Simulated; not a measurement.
Trial structure: Sn(Me)2Cl2 (intended: SMILES [CH3][Sn]([CH3])([Cl])[Cl]), torsions set: C1-Sn2-C3-H9 = 60 deg, H6-C1-Sn2-C3 = 90 deg.

```xyz
11

C      1.3767    -1.4001    -0.2561
Sn    -0.4375    -0.1450    -0.4336
C     -0.7389     1.6027     0.8936
Cl    -2.2962    -1.5306    -0.1884
Cl    -0.5403     0.6139    -2.6360
H      1.1812    -2.1949     0.4501
H      2.1924    -0.7833     0.0968
H      1.6142    -1.8047    -1.2305
H      0.0802     2.2952     0.7404
H     -0.7543     1.2689     1.9246
H     -1.6778     2.0782     0.6392
```
Charge 0, spin multiplicity 1.

Where does a relaxation with PBE0/def2-TZVP with def2 ECPs, restricted take it?

After 17 energy evaluations the energy has fallen by 2.65 kcal/mol and the intended bonds are there. The end point (C2v): minimum. The set torsions now read 61, 60°.

Final geometry:
```xyz
11

C      1.3270    -1.3447    -0.2464
Sn    -0.3897    -0.1096    -0.4297
C     -0.7377     1.5105     0.8968
Cl    -2.2581    -1.5073    -0.3149
Cl    -0.3800     0.7647    -2.5961
H      1.3258    -1.8285     0.7302
H      2.2260    -0.7392    -0.3609
H      1.2906    -2.0999    -1.0303
H      0.0791     2.2278     0.8185
H     -0.8088     1.1375     1.9183
H     -1.6744     1.9890     0.6146
```

Bonds are judged by distance (1.2 times the sum of covalent radii, 1.32 for bridging hydrogen, 1.5 where pieces are held stiffly; atoms across a flat four-ring of two O, N, S or halogen bridges, and doubly bridged s-block atoms, are not joined).
